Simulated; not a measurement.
Values are calculated unless marked as measured or tabulated.
Exchange energies: the exact (Fock) value of the Kohn-Sham orbitals and density-functional approximations, as 100 (|E| - |E exact|)/|E exact|, negative where the magnitude is too small. Species: Ge3+ [Ar] 3d10 4s1; Hf4+ [Xe] 4f14; Mn [Ar] 3d5 4s2; Cl2+ [Ne] 3s2 3p3. Level of theory: non-relativistic Kohn-Sham, exchange-only B88, spin-polarised, spherical densities, point nucleus (a radial shooting solver on a logarithmic mesh with Libxc functionals). Every spin shell is full or empty, so the densities are truly spherical. Functionals are evaluated on that one density, not self-consistently.

functional           Ge3+      Hf4+        Mn      Cl2+
exact (hartree)  -76.5858  -288.246  -50.8485  -26.8861
LDA                 -5.71     -3.84     -6.41     -7.87
PBE                 -0.28     -0.17     -0.24     -0.55
PW86                +0.25     -0.16     +0.51     +0.47
SOGGA               -2.52     -1.72     -2.77     -3.50
TPSS                +0.10     -0.23     +0.27     +0.19
revTPSS             -0.63     -0.74     -0.47     -0.49
r2SCAN              +0.08     -0.03     +0.13     0.00
MVS                 +0.11     +0.19     +0.03     -0.23

Run times: 4 timed runs behind this needed 0.17 to 0.38 s of wall time each, on one thread (processor not recorded).
